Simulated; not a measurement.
Species of one formula, C$_{15}$H$_{21}$O$_{3}$S$_{3}$Tb (septet), each relaxed with PBE-D4/def2-SVP.

In the def2 sets Tb takes a core potential; there is no spin–orbit coupling. Correlated methods freeze 37 core orbitals; core or outer-core shells of Tb are correlated, in sets that lack core-valence functions. Single mean-field runs in def2-SVP, def2-TZVP are fitted with def2-universal-jkfit. With an open 4f shell the SCF may have ended on a state above the lowest.

Other spin states weren't relaxed.

A:

Cartesian coordinates in Å:
```
C 2.7107 2.1221 1.0063
C 4.1848 2.3081 1.2939
C 1.9673 3.2811 0.7103
C 0.5844 3.3987 0.4335
C -0.0153 4.7650 0.1990
C 0.1139 -3.1086 1.7677
C 0.7400 -4.4708 1.9741
C -0.5982 -2.5626 2.8532
C -1.2970 -1.3340 2.9248
C -2.0466 -0.9753 4.1861
C 0.0995 -0.5763 -3.5331
C 0.8827 -0.9519 -4.7723
C -1.2960 -0.7601 -3.5811
C -2.2614 -0.4691 -2.5880
C -3.7258 -0.6903 -2.8845
O -0.2280 2.4100 0.3702
O -1.3536 -0.4767 1.9744
O -1.9867 -0.0106 -1.4236
S 2.1762 0.4971 1.0699
S 0.3935 -2.4274 0.2223
S 1.0570 0.0047 -2.2385
Tb -0.4243 0.2326 0.1087
H 4.4437 3.3650 1.5023
H 4.5016 1.6731 2.1442
H 4.7757 1.9730 0.4148
H 2.5252 4.2301 0.7310
H 0.7157 5.5860 0.3135
H -0.8599 4.9218 0.9013
H -0.4461 4.8015 -0.8236
H 0.3313 -4.9928 2.8617
H 0.6058 -5.1043 1.0756
H 1.8359 -4.3537 2.1146
H -0.6515 -3.1875 3.7582
H -2.0051 -1.7668 4.9564
H -3.1057 -0.7589 3.9359
H -1.6247 -0.0375 4.6047
H 0.2354 -1.0531 -5.6657
H 1.6805 -0.2104 -4.9725
H 1.3928 -1.9243 -4.6026
H -1.6990 -1.1469 -4.5299
H -3.9113 -1.0513 -3.9124
H -4.2813 0.2562 -2.7204
H -4.1360 -1.4250 -2.1603
```

B:

Cartesian coordinates in Å:
```
C -0.054 4.044 1.098
C 0.299 5.500 0.882
C -0.947 3.752 2.147
C -1.419 2.488 2.579
C -2.353 2.405 3.763
C 2.704 -1.366 -1.392
C 3.428 -1.949 -2.587
C 3.019 -1.902 -0.130
C 2.536 -1.515 1.145
C 3.095 -2.172 2.384
C -1.655 -2.776 -1.068
C -1.817 -4.265 -1.283
C -2.082 -1.927 -2.104
C -2.099 -0.509 -2.132
C -2.676 0.207 -3.329
O -1.103 1.376 2.030
O 1.642 -0.622 1.337
O -1.649 0.233 -1.194
S 0.723 2.964 0.019
S 1.601 -0.116 -1.782
S -0.959 -2.353 0.440
Tb -0.105 0.312 0.377
H -0.209 6.169 1.603
H 1.396 5.642 0.970
H 0.030 5.809 -0.149
H -1.315 4.615 2.723
H -2.555 3.387 4.227
H -1.922 1.718 4.521
H -3.313 1.950 3.438
H 4.277 -2.597 -2.291
H 2.719 -2.555 -3.189
H 3.794 -1.143 -3.253
H 3.785 -2.692 -0.122
H 3.898 -2.900 2.167
H 2.268 -2.688 2.917
H 3.477 -1.392 3.073
H -2.406 -4.498 -2.192
H -0.818 -4.738 -1.379
H -2.300 -4.734 -0.402
H -2.507 -2.423 -2.989
H -3.114 -0.477 -4.078
H -1.869 0.803 -3.806
H -3.444 0.932 -2.990
```

**Question.** Estimate their order by electronic energy at r2SCAN0-D4/def2-TZVP, counted from the lowest.

**Answer.** A (0.0) < B (0.1), in kcal/mol. Gaps under about 2 kJ/mol are ties within the noise of geometry and basis.

**Question.** Do the other levels pick the same lowest one?

**Answer.** Not HF/def2-SVP, RPA@PBE/def2-SVP, MP2/def2-SVP. Energies above each level's lowest (kcal/mol):

```tsv
level	A	B
HF/def2-SVP	2.5	0.0
PBE-D4/def2-SVP	0.0	0.8
PBE-D4/def2-TZVP	0.0	1.2
r2SCAN-D4/def2-TZVP	0.0	0.5
PBE0-D4/def2-SVP	0.0	0.3
PBE0-D4/def2-TZVP	0.0	0.6
r2SCAN0-D4/def2-TZVP	0.0	0.1
RPA@PBE/def2-SVP	1.1	0.0
MP2/def2-SVP	0.8	0.0
```
Point groups (tolerance 0.1 Å): A C3, B not assigned. A and B have the same bonds, so they are conformers or stereoisomers.

Timing: 16 timed runs behind this (inputs of 43 atoms) needed 9.5 to 46 s of wall time each (median 24 s), on one NVIDIA H100 GPU, with 2 threads of AMD EPYC 7R13. Of these: PBE-D4/def2-SVP single point (2 runs), 9.5 to 13 s each; MP2/def2-SVP single point (2 runs), 19 to 21 s each; PBE0-D4/def2-SVP single point (2 runs), 20 to 24 s each; r2SCAN-D4/def2-TZVP single point (2 runs), 25 to 28 s each; PBE-D4/def2-TZVP single point (2 runs), 24 to 34 s each; r2SCAN0-D4/def2-TZVP single point (2 runs), 44 to 46 s each. Launch command: `dft run in.yaml --threads 2 --pin off --events-out ev --progress --plain --max-ram 22528MiB --backend cuda --devices 0, --max-vram 18GiB`. This isn't a like-for-like benchmark. The hosts and some GPUs were shared, so the times are rough. The program was a development build.
